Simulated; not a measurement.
At V, 81 electrons, occupied as [Hg] 6p1. Method: Dirac Kohn-Sham, BLYP, spin-unpolarised, spherical densities, finite nucleus; open shells fill j = l - 1/2 first; Fermi nuclear charge, rms radius 5.5391 fm; computed with a radial shooting solver on a logarithmic mesh with Libxc functionals.

Normalised radial functions P(r) = r R(r) (large component), r in bohr:

r,5s1/2,5d5/2,6s1/2
0.003038,0.2101,0.0002,0.0884
0.004084,0.2349,0.0005,0.0988
0.005535,0.2497,0.0011,0.1050
0.007442,0.2437,0.0026,0.1024
0.01001,0.2050,0.0057,0.0862
0.01345,0.1213,0.0124,0.0509
0.01823,-0.0166,0.0265,-0.0071
0.02451,-0.1856,0.0531,-0.0782
0.03295,-0.3363,0.1006,-0.1415
0.04431,-0.3766,0.1758,-0.1580
0.06005,-0.2051,0.2778,-0.0852
0.08073,0.1610,0.3684,0.0692
0.1085,0.5008,0.3756,0.2108
0.1459,0.4452,0.2093,0.1827
0.1978,-0.1530,-0.1507,-0.0737
0.2659,-0.7366,-0.4966,-0.3092
0.3575,-0.5378,-0.5177,-0.1898
0.4845,0.4749,-0.0498,0.2561
0.6514,1.2831,0.6223,0.4794
0.8758,1.2261,1.0454,0.1228
1.177,0.6458,0.9907,-0.5276
1.596,0.1856,0.6202,-0.8882
2.146,0.0287,0.2645,-0.7279
2.885,0.0020,0.0706,-0.3490
3.878,0.0000,0.0103,-0.0926
5.256,0.0000,0.0006,-0.0107
7.067,0.0000,0.0000,-0.0005

5s1/2: eigenvalue -227.11 eV, 4 radial nodes at r = 0.0177, 0.0717, 0.186, 0.426 bohr, <r> = 0.789 bohr, 90 % of the charge inside 1.12 bohr. 5d5/2: eigenvalue -78.794 eV, 2 radial nodes at r = 0.176, 0.496 bohr, <r> = 1.13 bohr, 90 % of the charge inside 1.66 bohr. 6s1/2: eigenvalue -57.358 eV, 5 radial nodes at r = 0.0176, 0.0715, 0.184, 0.411, 0.928 bohr, <r> = 1.82 bohr, 90 % of the charge inside 2.58 bohr.

The run behind this needed 0.19 s of wall time on one thread (processor not recorded).
